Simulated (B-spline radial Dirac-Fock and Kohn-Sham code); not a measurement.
Level of theory: Dirac-Fock (average of configuration) total-energy differences with a finite nucleus, the Breit interaction including its frequency dependence, and self-energy and vacuum-polarisation corrections; an atomic code on a B-spline grid. No correlation.

Question: An atom or ion in its tabulated ground configuration has these computed binding energies (the last is its least bound level). Which is it?

```csv
level,binding energy (eV)
2p1/2,27639.6
2p3/2,21863.7
3p1/2,7767.4
3p3/2,6392.9
4s,2905.2
4p3/2,2323.4
5p3/2,1108.4
```

Answer: Fm³²⁺: Z = 100 with 68 electrons, [Xe] 4f14.

Question: Identify the element and charge state from the binding energies below (tabulated ground configuration; the least bound level is included).

| level | binding energy (eV) |
| --- | --- |
| K | 11016.8 |
| L1 | 2328.4 |
| L2,3 | 2217.4 |

Answer: Zn²³⁺: Z = 30 with 7 electrons, [He] 2s2 2p3. The hydrogen-like estimate √(E/Ry) = 28.5 for the K level lies 1.5 below Z; the outermost level, at 2217.4 eV, fixes the charge.

Question: An atom or ion in its tabulated ground configuration has these computed binding energies (the last is its least bound level). Which is it?

```tsv
level	binding energy (eV)
1s	41331.6
2s	8582.5
2p1/2	8225.5
3s	3278.5
3p	3073.4
```

Answer: La⁴⁰⁺: Z = 57 with 17 electrons, [Ne] 3s2 3p5. The hydrogen-like estimate √(E/Ry) = 55.1 for the K level lies 1.9 below Z (screening lowers it, relativity raises it); the outermost level, at 3073.4 eV, fixes the charge.
